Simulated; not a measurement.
`N#C[CH2][GeH2][F]`. Total charge 0; spin multiplicity 1.

```xyz
9

N     0.165    2.691   -0.594
C     0.241    1.548   -0.712
C     0.309    0.111   -0.793
Ge   -0.331   -0.700    0.886
F    -0.171   -2.410    0.605
H     1.337   -0.214   -0.964
H    -0.311   -0.256   -1.614
H     0.578   -0.351    2.067
H    -1.817   -0.419    1.120
```

Question: What are the harmonic wavenumbers in cm⁻¹ at PBE0-D4/def2-TZVP (finite differences of forces, unscaled)? (An estimate is asked.)

Answer: Computed: 47, 99, 203, 383, 452, 467, 633, 650, 700, 791, 807, 865, 978, 1157, 1166, 1431, 2189, 2203, 2371, 3086, 3142.

Question: Is this a minimum?

Answer: Yes, all 21 modes are real.

Question: Give the ideal-gas thermochemistry at 298.15 K and 1 bar (rigid rotor, harmonic oscillator; point group Cs, symmetry number 1).

Answer: Zero-point energy 142.5 kJ/mol; H(298) − E = 162.0 kJ/mol; entropy 344.8 J/(mol·K), of which translation 169.9, rotation 112.3, vibration 62.6; G(298) − E = 59.2 kJ/mol. Modes under 100 cm⁻¹ are hindered rotations or soft bends, so the harmonic entropy is rough.

Question: And at 400, 500, 600, 800 and 1000 K?

Answer: 
```
T (K)  H − E (kJ/mol)  S (J/mol/K)  G − E (kJ/mol)
  400           173.0        376.3            22.5
  500           185.3        403.8           -16.6
  600           198.9        428.6           -58.2
  800           228.8        471.5          -148.4
 1000           261.5        507.9          -246.4
```

Wall times of runs on this molecule (9 atoms): PBE0-D4/def2-TZVP relaxation, 23 s; PBE0-D4/def2-TZVP vibrational analysis, 2.2 min. They ran on 4 threads of Arm Neoverse V1. The hosts were shared, so the times are rough. The program was a development build.
